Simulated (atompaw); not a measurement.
# antimony: PAW (atompaw) pseudisation with PBEsol, scalar-relativistic reference atom.

```
Element                 : antimony
Generator               : atompaw 4.2.0.5
Type                    : PAW
Functional              : PBEsol
Relativity              : scalar-relativistic
Frozen core             : [Kr] 4d10
Valence charge          : 5
Reference configuration : 5s2 5p3
Partial waves           : 5s (bound): rc 2.15 bohr; 5s channel at -0.5 Ry: rc 1.80 bohr; 5p (bound): rc 2.15 bohr; 5p channel at 1 Ry: rc 2.15 bohr
Local potential         : troulliermartins scheme with l = 2 at 0.5 Ry, radius 1.75 bohr
Core correction         : smooth core density matched at 1.40 bohr
Augmentation charge     : sinc compensation charge, radius 1.75 bohr; PAW radius 2.15 bohr; waves and projectors: custom rrkj vanderbiltortho
```

All-electron outer shells of the reference configuration (PBEsol, scalar-relativistic, ld1.x):

```json
{"shell": "4p", "level (eV)": "-101.63", "outermost node (bohr)": "0.39", "outermost maximum (bohr)": "0.76"}
{"shell": "4d", "level (eV)": "-33.45", "outermost node (bohr)": "0.38", "outermost maximum (bohr)": "0.84"}
{"shell": "5s", "level (eV)": "-12.88", "outermost node (bohr)": "0.95", "outermost maximum (bohr)": "1.90"}
{"shell": "5p", "level (eV)": "-4.84", "outermost node (bohr)": "1.04", "outermost maximum (bohr)": "2.35"}
```

**Question.** Is a potential produced?

**Answer.** No. atompaw 4.2.0.5 stopped with "atompaw: The overlap operator has at least one negative eigenvalue!": the overlap operator built from these waves and projectors is not positive definite.

The atompaw run behind this lasted 6.3 s of wall time on one thread (processor not recorded).
